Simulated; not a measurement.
Reactions of ClH₃SeSi (`Cl[SiH2][SeH]`).

Calculated with an electronic-structure code (gas phase, PBE0-D4/def2-TZVP geometries, no zero-point term in ΔE). CCSD(T)/CBS adds triple-zeta CCSD(T) − MP2 to the extrapolated MP2 energy (def2 sets, frozen cores). This one scheme is used for every species. Functionals use def2-TZVPP. def2 core potentials past Kr. For Ga, Ge, Se, Sn outer-core shells are correlated without core-valence functions, which leaves a few kJ/mol of doubt a bond. Scalar relativity is left out up to krypton. One conformer a species, not always the lowest.

| reaction | PBE0-D4 (eV) | MP2/CBS(def2) (eV) | ωB97X-V (eV) | PBE-D4 (eV) |
| --- | --- | --- | --- | --- |
| `Cl[SiH2][SeH]` + `OCF` → `FCO[SiH2][SeH]` + HCl | 0.05 | 0.01 | -0.01 | 0.05 |
| `Cl[SiH2][SeH]` + `[OH][SnH3]` → `Cl[SiH2][O][SnH3]` + H₂Se | -0.65 | -0.73 | -0.77 | -0.59 |
| `Cl[SiH2][SeH]` + `O[SiH](O)O` → `O[Si](O)(O)[SeH]` + `[SiH3]Cl` | -0.06 | -0.03 | -0.07 | -0.07 |
| `Cl[SiH2][SeH]` + `[NH2][GaH2]` → `[NH2][GaH][SeH]` + `[SiH3]Cl` | -0.48 | -0.49 | -0.49 | -0.44 |
| `Cl[SiH2][SeH]` + `CC=N` → `C/C=N\[SiH2]Cl` + H₂Se | 0.12 | 0.14 | 0.09 | 0.11 |
| `Cl[SiH2][SeH]` + `C#CN` → `NC#C[SeH]` + `[SiH3]Cl` | 0.94 | 1.04 | 0.93 | 0.89 |
| `Cl[SiH2][SeH]` + `N[SiH3]` → `N[SiH2][SiH2][SeH]` + HCl | 0.80 | 1.01 | 0.91 | 0.74 |
| `Cl[SiH2][SeH]` + `O[SiH]([SiH3])N[SiH3]` → `O[SiH]([SiH3])[SeH]` + `[SiH3]N[SiH2]Cl` | -0.14 | -0.16 | -0.13 | -0.15 |
| `Cl[SiH2][SeH]` + `O[P](O)[GeH3]` → `OP(O)[SeH]` + `Cl[SiH2][GeH3]` | 0.16 | 0.23 | 0.22 | 0.12 |
| `Cl[SiH2][SeH]` + `CSC` → `CSC[SeH]` + `[SiH3]Cl` | 1.08 | 1.07 | 1.05 | 1.03 |

Q: Give the CCSD(T)/CBS values in the same order. (Estimate.)

A: Computed: -0.02, -0.76, -0.04, -0.50, 0.13, 1.03, 0.91, -0.14, 0.21, 1.06 eV.

Largest T1 diagnostic: 0.014, for `[NH2][GaH2]`.

Wall-clock times of runs on species here (2 to 14 atoms): PBE-D4/def2-TZVPP single point (26 runs), 0.25 to 4.1 s each on 2 to 4 threads, plus one NVIDIA H100 GPU for one of the runs; PBE0-D4/def2-TZVP vibrational analysis (19 runs), 1.5 s to 2.7 min each on 2 to 4 threads. They ran on various AMD EPYC, Arm Neoverse and Intel Xeon processors (where recorded). Some hosts and some GPUs were shared, and the program was a development build.
